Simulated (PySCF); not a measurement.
# 4-mercaptobutyric acid (SMILES O=C(O)CCCS)

Geometry:
```csv
atom,x (Å),y (Å),z (Å)
O1,-1.909,0.755,0.574
C2,-1.695,0.106,-0.418
O3,-2.569,0.036,-1.430
C4,-0.459,-0.706,-0.690
C5,0.546,-0.682,0.448
C6,1.229,0.664,0.654
S7,2.146,1.291,-0.788
H8,-3.325,0.588,-1.178
H9,-0.783,-1.733,-0.925
H10,-0.002,-0.316,-1.616
H11,1.309,-1.456,0.264
H12,0.041,-0.952,1.390
H13,0.476,1.438,0.865
H14,1.903,0.627,1.522
H15,3.071,0.306,-0.829
```

The calculation used PySCF 2.14.0, quadratic response CAM-B3LYP/aug-cc-pVDZ first hyperpolarisability, Taylor convention, gas phase. Geometry: PBE0-D3(BJ)/def2-SVP.

Problem. Give the tensor of the second harmonic β(−2ω;ω,ω) at 1907 nm in the axes of these coordinates.

Solution. In au, Taylor convention; rows are the first index (the induced dipole):
|  | xx | yy | zz | xy | xz | yz |
| --- | --- | --- | --- | --- | --- | --- |
| x | -7.7 | -31.5 | -10.9 | -50.7 | +13.8 | 0.0 |
| y | -51.1 | -7.2 | +13.1 | -31.6 | -0.1 | +22.4 |
| z | +13.8 | +22.6 | +32.6 | 0.0 | -11.4 | +13.1 |

Norm of βᵢ = ⅓ Σⱼ (βᵢⱼⱼ + βⱼᵢⱼ + βⱼⱼᵢ): 96.5 au, hyper-Rayleigh value 46.1 au.

Run time: the PySCF run behind this (15 atoms in its input) took 55 s of wall time on one thread of Arm Neoverse V2, with a peak memory of 0.94 GiB. The host was shared with other jobs, which can slow a run.
